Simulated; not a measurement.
BH2(NMe2) (C2H8BN). The state is a triplet with charge 0. Geometry PBE-D4/def2-SVP, that of the neutral singlet; atoms count from 1.

Cartesian coordinates in Å:
```
B -1.085 -0.181 -1.154
H -1.723 0.790 -1.519
H -1.248 -1.285 -1.641
N -0.132 -0.022 -0.140
C 0.683 -1.115 0.368
C 0.140 1.253 0.507
H 1.767 -0.907 0.226
H 0.430 -2.053 -0.160
H 0.518 -1.265 1.459
H -0.508 2.039 0.081
H -0.044 1.193 1.603
H 1.203 1.553 0.369
```

At PBE0-D4/def2-TZVP a singlet of charge 0 lies 5.10 eV below the triplet at the same geometry.

Question: Estimate the Mulliken populations from the PBE0/def2-TZVP orbitals of the program.

Answer: 
```tsv
atom	charge (e)	spin (α − β)
B1	-0.70	1.18
H2	-0.01	-0.07
H3	-0.01	-0.07
N4	0.31	0.83
C5	-0.32	-0.06
C6	-0.32	-0.06
H7	0.16	0.06
H8	0.19	0.00
H9	0.16	0.06
H10	0.19	0.00
H11	0.16	0.06
H12	0.16	0.06
```
Mulliken values depend strongly on the basis.

Question: Where does the spin sit?

Answer: Summed by element: B 1.18, H 0.10, N 0.83, C -0.12, of 2 unpaired in all. Largest on single atoms: B1 1.18, N4 0.83, H2 -0.07.

Question: And the Mayer bond orders between heavy atoms (over 0.3)?

Answer: B1–N4 0.72 (1.40 Å); N4–C5 0.97 (1.46 Å); N4–C6 0.97 (1.46 Å).
